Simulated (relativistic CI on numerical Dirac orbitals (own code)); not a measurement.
# Energy levels of Hs⁸⁵⁺

Computed by Dirac-Coulomb-Breit CI, KLI orbitals optimised for each configuration, a model potential for QED, unscaled Slater integrals (own radial code, finite nucleus).

Configuration list (outside the closed core [Ne]): 3s2 3p6 3d5, 3s2 3p5 3d6, 3s2 3p4 3d7, 3s 3p6 3d6, 3p6 3d7, 3s 3p5 3d7, 3s2 3p6 3d4 4s, 3s2 3p6 3d4 4p, 3s2 3p4 3d6 4s, 3s2 3p6 3d4 4d, 3s2 3p5 3d5 4s, 3s2 3p6 3d4 4f, 3s2 3p4 3d6 4p, 3s2 3p6 3d3 4s2, 3s2 3p5 3d5 4p, 3s2 3p6 3d3 4s 4p, 3s 3p5 3d6 4s, 3s2 3p6 3d3 4s 4d, 3s2 3p6 3d4 5s, 3s2 3p6 3d3 4p2, 3s2 3p5 3d4 4s2, 3s 3p6 3d5 4s, 3s2 3p6 3d4 5d, 3s2 3p6 3d4 5g, 3p6 3d6 4s, 3s2 3p4 3d5 4s2, 3s 3p6 3d4 4s2, 3s2 3p6 3d4 6s. Levels of other configurations are missing.

The lowest level is 3s2 3p6 3d5 2D_5/2, with 29 % of that term; Hund's rules for 3s2 3p6 3d5 give 6S with J = 5/2, of which the calculation keeps J, while another term leads.

| No. | Configuration | Term | J | E (eV) | % | Next component (%) | jj configuration (%) |
| --- | --- | --- | --- | --- | --- | --- | --- |
| 1 | 3s2 3p6 3d5 | 2D | 5/2 | 0.000 | 29 | 21 2F | 3d5/2 (100) |
| 2 | 3s2 3p6 3d5 | 6S | 5/2 | 399.974 | 26 | 26 4P | 3d3/2^3 3d5/2^2 (100) |
| 3 | 3s2 3p6 3d5 | 2H | 11/2 | 414.592 | 48 | 26 4G | 3d3/2^3 3d5/2^2 (100) |
| 4 | 3s2 3p6 3d5 | 4G | 7/2 | 415.829 | 28 | 28 2F | 3d3/2^3 3d5/2^2 (100) |
| 5 | 3s2 3p6 3d5 | 4D | 3/2 | 421.410 | 36 | 24 4P | 3d3/2^3 3d5/2^2 (100) |
| 6 | 3s2 3p6 3d5 | 2G | 9/2 | 426.914 | 39 | 23 4F | 3d3/2^3 3d5/2^2 (100) |
| 7 | 3s2 3p6 3d5 | 2D | 5/2 | 435.262 | 44 | 22 2F | 3d3/2^3 3d5/2^2 (100) |
| 8 | 3s2 3p6 3d5 | 2G | 7/2 | 441.590 | 38 | 38 2F | 3d3/2^3 3d5/2^2 (100) |
| 9 | 3s2 3p6 3d5 | 2S | 1/2 | 446.847 | 38 | 28 4P | 3d3/2^3 3d5/2^2 (99) |
| 10 | 3s2 3p6 3d5 | 2D | 3/2 | 476.740 | 69 | 13 4F | 3d3/2^3 3d5/2^2 (99) |
| 11 | 3s2 3p6 3d5 | 6S | 5/2 | 814.727 | 41 | 26 4G | 3d3/2^2 3d5/2^3 (99) |
| 12 | 3s2 3p6 3d5 | 4G | 11/2 | 825.699 | 52 | 48 2I | 3d3/2^2 3d5/2^3 (100) |
| 13 | 3s2 3p6 3d5 | 4D | 7/2 | 828.511 | 53 | 43 4G | 3d3/2^2 3d5/2^3 (100) |
| 14 | 3s2 3p6 3d5 | 4G | 9/2 | 830.189 | 66 | 33 2G | 3d3/2^2 3d5/2^3 (100) |
| 15 | 3s2 3p6 3d5 | 2I | 13/2 | 830.990 | 100 |  | 3d3/2^2 3d5/2^3 (100) |
| 16 | 3s2 3p6 3d5 | 4D | 1/2 | 843.438 | 80 | 20 2S | 3d3/2^2 3d5/2^3 (100) |
| 17 | 3s2 3p6 3d5 | 4P | 3/2 | 844.268 | 54 | 36 4F | 3d3/2^2 3d5/2^3 (100) |
| 18 | 3s2 3p6 3d5 | 2F | 5/2 | 844.292 | 43 | 34 4D | 3d3/2^2 3d5/2^3 (100) |
| 19 | 3s2 3p6 3d5 | 2H | 9/2 | 851.226 | 54 | 46 4F | 3d3/2^2 3d5/2^3 (100) |
| 20 | 3s2 3p6 3d5 | 2G | 7/2 | 854.920 | 61 | 35 2F | 3d3/2^2 3d5/2^3 (100) |
| 21 | 3s2 3p6 3d5 | 2D | 3/2 | 859.514 | 80 | 19 4D | 3d3/2^2 3d5/2^3 (99) |
| 22 | 3s2 3p6 3d5 | 4F | 5/2 | 861.839 | 66 | 27 2D | 3d3/2^2 3d5/2^3 (100) |
| 23 | 3s2 3p6 3d5 | 2G | 7/2 | 870.375 | 50 | 30 2F | 3d3/2^2 3d5/2^3 (100) |
| 24 | 3s2 3p6 3d5 | 4P | 1/2 | 872.450 | 52 | 46 2P | 3d3/2^2 3d5/2^3 (99) |
| 25 | 3s2 3p6 3d5 | 2G | 9/2 | 885.234 | 82 | 10 4F | 3d3/2^2 3d5/2^3 (100) |
| 26 | 3s2 3p6 3d5 | 2P | 3/2 | 912.914 | 74 | 23 2D | 3d3/2^2 3d5/2^3 (100) |
| 27 | 3s2 3p6 3d5 | 2D | 5/2 | 920.965 | 84 | 9 2F | 3d3/2^2 3d5/2^3 (100) |
| 28 | 3s2 3p5 3d6 | 4G° | 11/2 | 928.341 | 44 | 23 6F° | 3p3/2^3 3d5/2^2 (99) |
| 29 | 3s2 3p5 3d6 | 2D° | 5/2 | 943.405 | 32 | 22 4P° | 3p3/2^3 3d5/2^2 (100) |
| 30 | 3s2 3p5 3d6 | 4F° | 9/2 | 945.417 | 39 | 27 2G° | 3p3/2^3 3d5/2^2 (99) |

Energies count from the lowest computed level; ° marks odd parity. Filled j subshells are mostly left out of the jj labels.

The mean weight of the leading LS term, summed over parents, in these 30 levels is 53 %, and that of the leading jj configuration (from the same eigenvectors) 100 %, so jj coupling describes them better and the LS labels are nominal.

At this charge energies of transitions that change n are usually good to better than 1 %, and those within a shell (Δn = 0) to a few per cent.

LS names give the leading component of a level, which can be under half, so a name can repeat, a term be missing and a line seem to break the LS rules.

Run time: the run behind this took 31 s of wall time on one thread (processor not recorded).
